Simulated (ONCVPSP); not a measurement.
**Hardness and transferability of assorted potentials**

Generated with ld1.x 7.5 (TM, RRKJ, ultrasoft, PAW), atompaw 4.2 or ONCVPSP 4.0.1. The cutoff is in Ry: for ld1.x and atompaw files where the sum of valence levels is converged to 10 mRy in a Bessel basis, for ONCV files where the hardest occupied wave has 1 mHa per electron of residual kinetic energy. The error is the largest all-electron minus pseudo excitation energy over each file’s own test configurations (ionisations up to +4, promotions, holes and added fractions of an electron), all of which were solved. The labels leave out finer settings (local radius, basis sizes, second energies), which also bear on the numbers. Spin-polarised tests are not counted. The rows are a selection from randomly drawn settings: files with unsolved tests, undetermined cutoffs or missed reference levels are left out.

A true bound ghost makes a file unfit for plane-wave use even where its test errors are small: the radial tests pick states by their node count and pass the ghost by.

```csv
element,potential,cutoff (Ry),largest error (meV),bound ghosts
Cl,"ONCV, LDA (Perdew-Zunger), scalar-relativistic, rc 1.10/1.35 (sp), local smoothed, core correction yes, reference 3s2 3p5, qcut 4.8/5.7, projectors 2/2",56,+74,none
Se,"ONCV, PW91, scalar-relativistic, rc 0.95/0.90/0.95 (spd), local smoothed, core correction yes, reference 3s2 3p6 3d10 4s1.5 4p4.5, qcut 13.9/18.6/17.7, projectors 2/2/2",242,-6.4,none
Xe,"ONCV, PBE, scalar-relativistic, rc 1.70/2.00 (sp), local smoothed, core correction yes, reference 5s2 5p6, qcut 3.5/3.6, projectors 2/1",71,-482,none
Cs,"ONCV, PBE, fully relativistic, rc 2.75/1.90/2.60 (spd), local smoothed, core correction yes, reference 5s2 5p6, qcut 3.9/3.7/3.4, projectors 2/1/2",58,+14,none
Lu,"ONCV, PBEsol, scalar-relativistic, rc 1.80/1.80/3.05/1.00 (spdf), local smoothed, core correction yes, reference 4f13 5s2 5p6 5d2 6s2, qcut 6.3/6.5/6.2/14.9, projectors 2/2/2/3",225,-61,s
Bi,"ONCV, LDA (Perdew-Wang 92), scalar-relativistic, rc 1.65/2.50 (sp), local smoothed, core correction yes, reference 6s2 6p2, qcut 3.8/2.8, projectors 2/2",73,-422,s
Fr,"ONCV, PBEsol, scalar-relativistic, rc 4.00/2.10/4.30 (spd), local smoothed, core correction yes, reference 6p6 7s1, qcut 1.4/3.6/2.4, projectors 1/2/2",35,-18,"s, p, d"
Es,"ONCV, PBEsol, scalar-relativistic, rc 2.05/1.55/1.95/1.45 (spdf), local smoothed, core correction yes, reference 5f11 6s2 6p6 7s2, qcut 4.5/4.3/5.5/13, projectors 2/2/2/1",121,-13,none
```

Question: Fill in the row for Np: ONCV, revPBE, fully relativistic, rc 2.25/2.80/3.50/1.75 (spdf), local smoothed, core correction no, reference 5f4 6s2 6p6 6d1 7s1 7p1, qcut 5.1/5.3/3.5/8.6, projectors 2/2/2/2.

Answer: cutoff 71 Ry, largest error +24 meV, bound ghosts: s, p3/2.

Cost: 9 timed runs behind this took 1.7 to 15 s of wall time each (median 5 s), on one thread (processor not recorded).
